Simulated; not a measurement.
Reaction (hydrogenolysis of the Se–Si bond): `C[SiH2][Se]C=O` + H₂ → `O=C[SeH]` + `C[SiH3]`

Computed with an electronic-structure code on PBE0-D4/def2-TZVP structures; ΔE is electronic, products minus reactants. CCSD(T)/CBS adds triple-zeta CCSD(T) − MP2 to the extrapolated MP2 energy (def2 sets, frozen cores). This one scheme is used for every species. For Se outer-core shells are correlated without core-valence functions, which leaves a few kJ/mol of doubt a bond. Scalar relativity is left out up to krypton. One conformer a species, not always the lowest.

```json
{"level": "HF/def2-TZVPP", "ΔE (kJ/mol)": "14.6"}
{"level": "MP2/def2-TZVPP", "ΔE (kJ/mol)": "51.2"}
```

Task: What does CCSD(T)/CBS give? (Best estimate.)

Result: The calculation gave: +48.0 kJ/mol. The listed levels differ from it by -33.4, 3.2 kJ/mol.

Largest T1 diagnostic among the species: 0.015.

The D4 term adds +12.9 kJ/mol with B3LYP and +7.2 kJ/mol with PBE0; it sums over pairs of atoms, weighted by their polarisabilities, and B3LYP, whose exchange is more repulsive, gets the larger term. In def2-TZVPP, CCSD(T) changes the Hartree–Fock value by +25.5 kJ/mol (the triples alone add +6.5 kJ/mol) and MP2 changes it by +36.6 kJ/mol.

B3LYP here is the variant with VWN-RPA as its local correlation; programs differ in this.

CCSD(T)/CBS has its own doubt, a few kJ/mol and more with outer-core shells, so smaller differences from it don't rank the levels.

Wall-clock times of runs on species here (2 to 11 atoms): PBE0-D4/def2-TZVPP single point (4 runs), 0.05 to 4.2 s each; PBE0-D4/def2-TZVP relaxation (4 runs), 0.15 to 36 s each; PBE0-D4/def2-TZVP vibrational analysis (3 runs), 0.15 to 69 s each; CCSD(T)/def2-TZVPP single point (4 runs), 0.1 s to 5.9 min each. They ran on 2 to 4 threads of various Arm Neoverse processors (where recorded). Some hosts were shared, so the times are rough. The program was a development build.
